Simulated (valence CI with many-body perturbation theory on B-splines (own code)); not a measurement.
**E1 line list for Sg⁹⁹⁺**

Method: configuration interaction combined with many-body perturbation theory (CI+MBPT): five valence electrons over a frozen Dirac-Fock core [He], a basis of 11 s, 11 p, 10 d, 8 f, 5 g, 2 h functions for each j, with the one-electron correlation potential Σ1, the two-electron term Σ2, the three-electron term Σ3, Breit, model QED; selected CI, second order for the rest, scaled by the run's own slope (own B-spline code, finite nucleus).

No measured spectrum was set against this ion. As an estimate, large intervals hold to a few tenths of a per cent, small ones and those within an open d or f shell to about a per cent. Among the levels kept, up to 5700 cm⁻¹ of a level comes from second order outside the variational space, and about a tenth of that is noise between levels of different J, which matters for small intervals.

Lines 201 to 250 of 599 in falling wavelength, among levels below 2424.6 Ry, chosen from the strongest by gf and those to the six lowest levels. Wavelengths and rates use the calculated energies. Electric multipoles are in the length gauge, E1 and E2 with the static RPA response of the core. Weak lines are less certain than strong ones. Lines between different terms over intervals too small for the method are left out, as are lines whose strength nearly cancels.

Levels are named by their leading jj configuration (3d3/2^4 stands for four electrons in 3d with j = 3/2), which in mixed levels can hold well under half, so a name can repeat and another be missing. Letters in brackets count levels of one name in rising energy.

```
λ vac (Å)                               Upper                               Lower   A (s⁻¹)  S (a.u.) with core polarisation  S without
    4.935  (2s^2 2p1/2 2p3/2 3d3/2) J=3/2 [b]  (2s^2 2p1/2 2p3/2 3p1/2) J=3/2 [b]  2.82e+13                         6.70e-03   6.70e-03
    4.899  (2s^2 2p1/2 2p3/2 3d3/2) J=1/2 [b]  (2s^2 2p1/2 2p3/2 3p1/2) J=3/2 [b]  3.31e+13                         3.84e-03   3.84e-03
    4.871  (2s^2 2p1/2 2p3/2 3d5/2) J=3/2 [a]     (2s 2p1/2^2 2p3/2 3s) J=3/2 [b]  1.09e+12                         2.49e-04   2.49e-04
    4.842  (2s 2p1/2^2 2p3/2 3d3/2) J=5/2 [a]  (2s 2p1/2^2 2p3/2 3p1/2) J=3/2 [a]  2.39e+13                         8.05e-03   8.05e-03
    4.840  (2s^2 2p1/2 2p3/2 3d5/2) J=5/2 [b]     (2s 2p1/2^2 2p3/2 3s) J=3/2 [b]  1.85e+13                         6.21e-03   6.21e-03
    4.831  (2s 2p1/2^2 2p3/2 3d3/2) J=5/2 [a]      (2s 2p1/2^2 2p3/2 3p1/2) J=5/2  2.75e+13                         9.18e-03   9.18e-03
    4.830  (2s^2 2p1/2 2p3/2 3d5/2) J=3/2 [a]         (2s 2p1/2^2 2p3/2 3s) J=1/2  1.05e+12                         2.34e-04   2.34e-04
    4.828          (2s^2 2p1/2^2 3d3/2) J=3/2          (2s^2 2p1/2^2 3p1/2) J=1/2  5.15e+13                         1.14e-02   1.14e-02
    4.828  (2s 2p1/2^2 2p3/2 3d3/2) J=3/2 [b]  (2s 2p1/2^2 2p3/2 3p1/2) J=3/2 [b]  2.25e+13                         5.00e-03   5.00e-03
    4.828  (2s 2p1/2^2 2p3/2 3d3/2) J=3/2 [b]      (2s 2p1/2^2 2p3/2 3p1/2) J=1/2  2.86e+13                         6.35e-03   6.35e-03
    4.826  (2s 2p1/2^2 2p3/2 3p3/2) J=3/2 [a]     (2s 2p1/2^2 2p3/2 3s) J=3/2 [a]  5.47e+13                         1.21e-02   1.21e-02
    4.822  (2s 2p1/2^2 2p3/2 3d3/2) J=5/2 [b]  (2s 2p1/2^2 2p3/2 3p1/2) J=3/2 [b]  5.21e+13                         1.73e-02   1.73e-02
    4.820  (2s 2p1/2^2 2p3/2 3d3/2) J=3/2 [a]  (2s 2p1/2^2 2p3/2 3p1/2) J=3/2 [a]  4.13e+13                         9.14e-03   9.14e-03
    4.818  (2s^2 2p1/2 2p3/2 3d3/2) J=5/2 [a]      (2s^2 2p1/2 2p3/2 3p1/2) J=5/2  1.32e+13                         4.36e-03   4.36e-03
    4.814      (2s 2p1/2^2 2p3/2 3d3/2) J=7/2      (2s 2p1/2^2 2p3/2 3p1/2) J=5/2  5.17e+13                         2.28e-02   2.28e-02
    4.809  (2s 2p1/2^2 2p3/2 3d3/2) J=3/2 [a]      (2s 2p1/2^2 2p3/2 3p1/2) J=5/2  1.08e+13                         2.36e-03   2.36e-03
    4.806  (2s^2 2p1/2 2p3/2 3p3/2) J=1/2 [a]     (2s^2 2p1/2 2p3/2 3s) J=3/2 [b]  1.79e+13                         1.96e-03   1.96e-03
    4.806  (2s^2 2p1/2 2p3/2 3d3/2) J=5/2 [a]  (2s^2 2p1/2 2p3/2 3p1/2) J=3/2 [a]  3.86e+13                         1.27e-02   1.27e-02
    4.800  (2s^2 2p1/2 2p3/2 3p3/2) J=3/2 [a]     (2s^2 2p1/2 2p3/2 3s) J=3/2 [b]  4.27e+13                         9.32e-03   9.32e-03
    4.799  (2s^2 2p1/2 2p3/2 3d3/2) J=3/2 [a]  (2s^2 2p1/2 2p3/2 3p1/2) J=3/2 [a]  1.86e+13                         4.05e-03   4.05e-03
    4.795  (2s 2p1/2^2 2p3/2 3d3/2) J=1/2 [a]  (2s 2p1/2^2 2p3/2 3p1/2) J=3/2 [a]  5.32e+13                         5.78e-03   5.78e-03
    4.793  (2s^2 2p1/2 2p3/2 3d3/2) J=3/2 [a]      (2s^2 2p1/2 2p3/2 3p1/2) J=1/2  2.90e+13                         6.31e-03   6.31e-03
    4.793  (2s 2p1/2^2 2p3/2 3p3/2) J=5/2 [b]     (2s 2p1/2^2 2p3/2 3s) J=3/2 [b]  4.71e+13                         1.53e-02   1.53e-02
    4.792      (2s^2 2p1/2 2p3/2 3d3/2) J=7/2      (2s^2 2p1/2 2p3/2 3p1/2) J=5/2  5.23e+13                         2.27e-02   2.27e-02
    4.789  (2s 2p1/2^2 2p3/2 3d3/2) J=1/2 [b]  (2s 2p1/2^2 2p3/2 3p1/2) J=3/2 [b]  5.91e+12                         6.41e-04   6.41e-04
    4.789  (2s 2p1/2^2 2p3/2 3d3/2) J=1/2 [b]      (2s 2p1/2^2 2p3/2 3p1/2) J=1/2  4.66e+13                         5.05e-03   5.05e-03
    4.787  (2s^2 2p1/2 2p3/2 3p3/2) J=5/2 [a]         (2s^2 2p1/2 2p3/2 3s) J=5/2  3.06e+12                         9.96e-04   9.96e-04
    4.786  (2s^2 2p1/2 2p3/2 3p3/2) J=1/2 [a]         (2s^2 2p1/2 2p3/2 3s) J=1/2  4.50e+13                         4.87e-03   4.87e-03
    4.782  (2s^2 2p1/2 2p3/2 3d5/2) J=3/2 [b]     (2s 2p1/2^2 2p3/2 3s) J=3/2 [b]  2.08e+12                         4.50e-04   4.50e-04
    4.781  (2s^2 2p1/2 2p3/2 3p3/2) J=3/2 [a]         (2s^2 2p1/2 2p3/2 3s) J=1/2  1.53e+13                         3.30e-03   3.30e-03
    4.774  (2s^2 2p1/2 2p3/2 3p3/2) J=3/2 [a]         (2s^2 2p1/2 2p3/2 3s) J=5/2  9.39e+12                         2.02e-03   2.02e-03
    4.772      (2s^2 2p1/2 2p3/2 3p3/2) J=7/2         (2s^2 2p1/2 2p3/2 3s) J=5/2  7.39e+13                         3.17e-02   3.17e-02
    4.772  (2s 2p1/2^2 2p3/2 3p3/2) J=5/2 [a]     (2s 2p1/2^2 2p3/2 3s) J=3/2 [a]  3.00e+13                         9.66e-03   9.67e-03
    4.771  (2s^2 2p1/2 2p3/2 3d3/2) J=1/2 [a]  (2s^2 2p1/2 2p3/2 3p1/2) J=3/2 [a]  3.87e+12                         4.14e-04   4.14e-04
    4.767      (2s 2p1/2^2 2p3/2 3p3/2) J=7/2         (2s 2p1/2^2 2p3/2 3s) J=5/2  7.30e+13                         3.12e-02   3.12e-02
    4.765  (2s^2 2p1/2 2p3/2 3d3/2) J=1/2 [a]      (2s^2 2p1/2 2p3/2 3p1/2) J=1/2  4.73e+13                         5.05e-03   5.05e-03
    4.764  (2s^2 2p1/2 2p3/2 3p3/2) J=5/2 [a]     (2s^2 2p1/2 2p3/2 3s) J=3/2 [a]  7.18e+13                         2.30e-02   2.30e-02
    4.756  (2s^2 2p1/2 2p3/2 3p3/2) J=1/2 [a]     (2s^2 2p1/2 2p3/2 3s) J=3/2 [a]  1.06e+13                         1.12e-03   1.12e-03
    4.755  (2s^2 2p1/2 2p3/2 3d3/2) J=5/2 [b]      (2s^2 2p1/2 2p3/2 3p1/2) J=5/2  1.51e+13                         4.81e-03   4.81e-03
    4.751  (2s^2 2p1/2 2p3/2 3p3/2) J=3/2 [a]     (2s^2 2p1/2 2p3/2 3s) J=3/2 [a]  5.62e+12                         1.19e-03   1.19e-03
    4.750  (2s 2p1/2^2 2p3/2 3p3/2) J=1/2 [a]     (2s 2p1/2^2 2p3/2 3s) J=3/2 [a]  5.96e+13                         6.31e-03   6.31e-03
    4.747      (2s^2 2p1/2 2p3/2 3d5/2) J=1/2         (2s 2p1/2^2 2p3/2 3s) J=1/2  1.41e+13                         1.49e-03   1.49e-03
    4.745  (2s^2 2p1/2 2p3/2 3d3/2) J=3/2 [b]      (2s^2 2p1/2 2p3/2 3p1/2) J=5/2  1.11e+13                         2.35e-03   2.35e-03
    4.744  (2s^2 2p1/2 2p3/2 3d3/2) J=5/2 [b]  (2s^2 2p1/2 2p3/2 3p1/2) J=3/2 [a]  5.00e+12                         1.58e-03   1.58e-03
    4.743  (2s^2 2p1/2 2p3/2 3d5/2) J=3/2 [b]         (2s 2p1/2^2 2p3/2 3s) J=1/2  2.48e+12                         5.23e-04   5.23e-04
    4.741  (2s 2p1/2^2 2p3/2 3p3/2) J=3/2 [b]     (2s 2p1/2^2 2p3/2 3s) J=3/2 [b]  3.06e+13                         6.44e-03   6.45e-03
    4.734          (2s^2 2p1/2^2 3p3/2) J=3/2             (2s^2 2p1/2^2 3s) J=1/2  7.62e+13                         1.60e-02   1.60e-02
    4.733  (2s^2 2p1/2 2p3/2 3d3/2) J=3/2 [b]  (2s^2 2p1/2 2p3/2 3p1/2) J=3/2 [a]  1.09e+13                         2.28e-03   2.28e-03
    4.727  (2s 2p1/2^2 2p3/2 3p3/2) J=3/2 [a]         (2s 2p1/2^2 2p3/2 3s) J=5/2  1.51e+13                         3.14e-03   3.14e-03
    4.719  (2s 2p1/2^2 2p3/2 3p3/2) J=1/2 [b]     (2s 2p1/2^2 2p3/2 3s) J=3/2 [b]  3.09e+12                         3.20e-04   3.21e-04
```

Time and hardware: a run of the calculation behind this took 95 s (wall time) on one thread of Arm Neoverse V1. The host was shared, so the time is rough.
